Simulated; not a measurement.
Reactions of C₂H₇In, SMILES `[CH3][InH][CH3]`.

Gas-phase electronic energies from the program, PBE0-D4/def2-TZVP geometries. CCSD(T)/CBS is the MP2 limit (def2-TZVPP, def2-QZVPP) plus CCSD(T) − MP2 in def2-TZVPP, frozen cores. This one scheme is used for every species, atoms too. DFT in def2-TZVPP. B3LYP here is the variant with VWN-RPA as its local correlation; programs differ in this. Open shells (•) are unrestricted, without spin–orbit coupling. Spin–orbit coupling would lower the free atoms: a little for C; strongly for In. def2 core potentials past Kr. For In, Sn outer-core shells are correlated without core-valence functions, so the limit isn't a true one: a few kJ/mol of doubt a bond, and 10 to 20 or more in all where bonds break to atoms. One conformer a species, not always the lowest.

```csv
reaction,ωB97M-V (kcal/mol),PBE0-D4 (kcal/mol),MP2/CBS(def2) (kcal/mol),B3LYP-D4 (kcal/mol),CCSD(T)/CBS(def2) (kcal/mol)
`[CH3][InH][CH3]` → 2 C• + 7 H• + In•,777.2,773.5,775.3,772.3,777.4
`[CH3][InH][CH3]` + `OB(Cl)Cl` → `COB(Cl)Cl` + `[CH3][InH2]`,16.8,16.8,20.8,15.6,18.6
`[CH3][InH][CH3]` + `N[Si](O)(O)O` → `CO[Si](N)(O)O` + `[CH3][InH2]`,17.9,18.0,22.7,16.7,20.2
`[CH3][InH][CH3]` + `C=C=CO` → `C=C=C[O][InH][CH3]` + CH₄,-21.2,-21.2,-25.2,-22.3,-23.8
`[CH3][InH][CH3]` + `[SH][SnH]([Cl])[Cl]` → `C[S][SnH]([Cl])[Cl]` + `[CH3][InH2]`,6.5,5.9,8.2,5.9,7.6
`[CH3][InH][CH3]` + ethanol → `CC[O][InH][CH3]` + CH₄,-16.2,-15.7,-18.0,-18.4,-17.7
`[CH3][InH][CH3]` + CH₃OH → `[CH3][InH][CH2]O` + CH₄,2.8,2.7,3.4,2.1,3.2
```

Largest T1 diagnostic: 0.015, for `C=C=C[O][InH][CH3]`.

Wall times of runs on species here (5 to 14 atoms): PBE0-D4/def2-TZVPP single point (15 runs), 0.25 to 12 s each on 2 to 4 threads, plus one NVIDIA H100 GPU for 3 of the runs; PBE0-D4/def2-TZVP vibrational analysis (12 runs), 1.7 s to 2.5 min each on 2 to 4 threads, plus one NVIDIA H100 GPU for 3 of the runs. They ran on various AMD EPYC and Arm Neoverse processors (where recorded). Some hosts and some GPUs were shared, and the program was a development build.
